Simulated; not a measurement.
Cs, 55 electrons, occupied as [Kr] 4d10 5s2 5p5 6s1 6p1 (not the ground configuration).

All-electron calculation, scalar-relativistic Kohn-Sham, PBE, spin-polarised, spherical densities, finite nucleus; open shells are filled with parallel spins first (spin-orbit coupling, left out, can overturn this in heavy ions); Fermi nuclear charge, rms radius 4.8041 fm. Program: a radial shooting solver on a logarithmic mesh with Libxc functionals.

Energy parts (hartree):
total: -7786.1225
kinetic: 8202.9716
electron-nucleus: -18830.5133
Hartree: 3033.1818
exchange-correlation: -191.7626

Orbitals (lengths in bohr, moments of r in powers of bohr):
orbital  occ.  eigenvalue (hartree)      <r^2>
1s up       1             -1315.728  0.0009251
1s down     1             -1315.726  0.0009251
2s up       1             -206.5726    0.01483
2s down     1             -206.5715    0.01483
2p up       3             -185.3362    0.01177
2p down     3             -185.3344    0.01177
3s up       1             -43.11674     0.1022
3s down     1             -43.11489     0.1022
3p up       3             -36.28172     0.1023
3p down     3             -36.27963     0.1023
3d up       5             -26.24763    0.08839
3d down     5             -26.24562    0.08839
4s up       1              -8.30942     0.5446
4s down     1              -8.30522     0.5445
4p up       3              -6.12390     0.6219
4p down     3              -6.11956     0.6215
4d up       5              -2.94233     0.8142
4d down     5              -2.93624     0.8113
5s up       1              -1.17670      3.296
5s down     1              -1.14479      3.287
5p up       3              -0.67266      4.587
5p down     2              -0.63910      4.597
6s up       1              -0.14654      26.02
5d up       0              -0.10670      15.67
6p up       1              -0.07176      42.57
5d down     0              -0.07155      13.75

The highest occupied level is 6p up at -1.953 eV. The configuration is held as typed, so some empty levels lie below it. Summed over all electrons, <r^2> = 112.9 bohr^2, which gives a Langevin (diamagnetic) susceptibility term of -89.4 x 10^-6 cm^3/mol. Spin moment in Bohr magnetons: 3. The spin density at the nucleus is 10.77 e/bohr^3 (1s -0.20, 2s 0.08, 3s 0.05, 4s 0.19, 5s -1.09, 6s 11.74). The electron density at the nucleus is 3.065e+05 e/bohr^3 (large components only). The density falls to 0.001 e/bohr^3 at r = 5.68 bohr.

The run behind this took 0.2 s on one thread (processor not recorded).
